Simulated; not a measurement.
Program: an electronic-structure code. Geometries: PBE0-D4/def2-TZVP. ΔE: electronic, gas phase. CCSD(T)/CBS is the MP2 limit (def2-TZVPP, def2-QZVPP) plus CCSD(T) − MP2 in def2-TZVPP, frozen cores. This one scheme is used for every species. DFT in def2-TZVPP. B3LYP here is the variant with VWN-RPA as its local correlation; programs differ in this. One conformer a species, not always the lowest.

`C=C(N)N` + `BO` → `BOC(=C)N` + NH₃  (substitution at a C–N bond)

`C=C(N)N`:

```xyz
10

C     0.508    0.975   -0.771
C     0.001    0.002   -0.002
N     0.622   -1.221    0.228
N    -1.214    0.085    0.669
H     1.379    0.800   -1.387
H     0.059    1.958   -0.793
H    -0.007   -2.007    0.143
H     1.461   -1.353   -0.314
H    -1.160   -0.232    1.627
H    -1.650    0.991    0.600
```

`BO`:

Cartesian coordinates in Å:
```
B 0.249 0.320 -0.114
O -0.777 -0.279 0.523
H 0.379 1.496 0.059
H 0.987 -0.316 -0.818
H -0.837 -1.222 0.351
```

`BOC(=C)N`:

Cartesian coordinates in Å:
```
B -0.140 0.955 -1.705
O -0.679 0.652 -0.508
C -0.175 -0.182 0.454
C -0.801 -0.226 1.629
N 0.894 -0.961 0.066
H -0.776 1.702 -2.386
H 0.919 0.522 -2.065
H -0.434 -0.852 2.430
H -1.700 0.352 1.779
H 1.571 -0.501 -0.522
H 1.320 -1.464 0.827
```

NH₃:

Z-matrix (Å, degrees):
```
N
H 1 1.013
H 1 1.013 2 107.1
H 1 1.013 2 107.1 3 -114.5
```

```tsv
level	ΔE (kcal/mol)	difference from CCSD(T)/CBS
PBE-D4	6.7	-0.3
r2SCAN-D4	6.7	-0.3
PBE0-D4	7.4	0.4
B3LYP-D4	6.5	-0.5
ωB97X-V	7.5	0.5
ωB97M-V	7.4	0.4
B2PLYP	7.3	0.3
PBE	7.0	0.0
r2SCAN	6.8	-0.2
PBE0	7.7	0.7
B3LYP	7.1	0.1
HF/def2-TZVPP	8.1	1.1
MP2/def2-TZVPP	7.9	0.9
SCS-MP2/def2-TZVPP	7.7	0.7
CCSD/def2-TZVPP	7.3	0.3
CCSD(T)/def2-TZVPP	6.9	-0.1
HF/def2-QZVPP	8.0	1.0
MP2/def2-QZVPP	8.0	1.0
SCS-MP2/def2-QZVPP	7.8	0.8
HF/CBS(def2)	8.0	1.0
MP2/CBS(def2)	8.1	1.1
CCSD/CBS(def2)	7.4	0.4
CCSD(T)/CBS	7.0	0
```

Largest T1 diagnostic among the species: 0.014.

CCSD(T)/CBS has its own doubt, a few kJ/mol and more with outer-core shells, so smaller differences from it don't rank the levels.

Wall-clock times of runs on species here (4 to 11 atoms): PBE0-D4/def2-TZVPP single point (4 runs), 0.46 to 2 s each on 2 to 4 threads; B97M-V/def2-TZVPP single point (3 runs), 1.2 to 3.8 s each on 2 threads; PBE0-D4/def2-TZVP relaxation (4 runs), 2.4 to 38 s each on 2 to 4 threads; CCSD(T)/def2-QZVPP single point (2 runs), 10 to 37 s each on 2 threads. They ran on various AMD EPYC, Arm Neoverse and Intel Xeon processors (where recorded). Some hosts were shared with other jobs. The program was a development build.
